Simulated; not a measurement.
Polarisabilities and homonuclear dispersion coefficients (atomic units). Code: a radial shooting solver on a logarithmic mesh with Libxc functionals. Model: scalar-relativistic Kohn-Sham, LDA (Slater exchange, Perdew-Wang correlation), spin-unpolarised, spherical densities, finite nucleus; Fermi nuclear charge, rms radius of each element as measured or else 0.836 A^(1/3) + 0.57 fm. Response by self-consistent Sternheimer equations with the Hartree and adiabatic LDA kernel, the relativistic mass of each level held fixed and spin-orbit coupling left out. For heavy and open-shell atoms this level of theory can miss by tens of per cent. "Uncoupled" leaves out the induced potential. Quadrupole and octupole values are given only where no p, d or f shell is open.

| species | configuration | alpha1 (bohr^3) | alpha1, uncoupled | alpha2 (bohr^5) | alpha3 (bohr^7) | C6 | C8 | recommended alpha1 |
|---|---|---|---|---|---|---|---|---|
| Li | [He] 2s1 | 146.2 | 185.1 | 2096 | 64000 | 1185 | 108000 | 164.113 +/- 0.0005 |
| Sm2+ | [Xe] 4f6 | 11.52 | 29.77 | - | - | 58.95 | - | - |
| Fe+ | [Ar] 3d6 4s1 | 24.12 | 36.05 | - | - | 120.8 | - | - |
| Sr+ | [Kr] 5s1 | 78.27 | 106.3 | 1496 | 16160 | 638.3 | 50030 | - |
| Nb | [Kr] 4d4 5s1 | 97.62 | 183.0 | - | - | 1103 | - | 98 +/- 8 |
| Cs | [Xe] 6s1 | 352.6 | 452.6 | 12260 | 454900 | 5731 | 1046000 | 400.9 +/- 0.7 |
| Dy | [Xe] 4f10 6s2 | 145.4 | 279.1 | - | - | 2114 | - | 163 +/- 15 |

Recommended values: Schwerdtfeger and Nagle, table of static dipole polarisabilities (2023 update), measured or computed.

Beside tabulated values, note that spin-unpolarised runs miss the spin-polarisation part of the exchange energy of open shells.

Timing: 7 timed runs behind this took 0.08 to 0.74 s of wall time each (median 0.53 s), on one thread (processor not recorded).
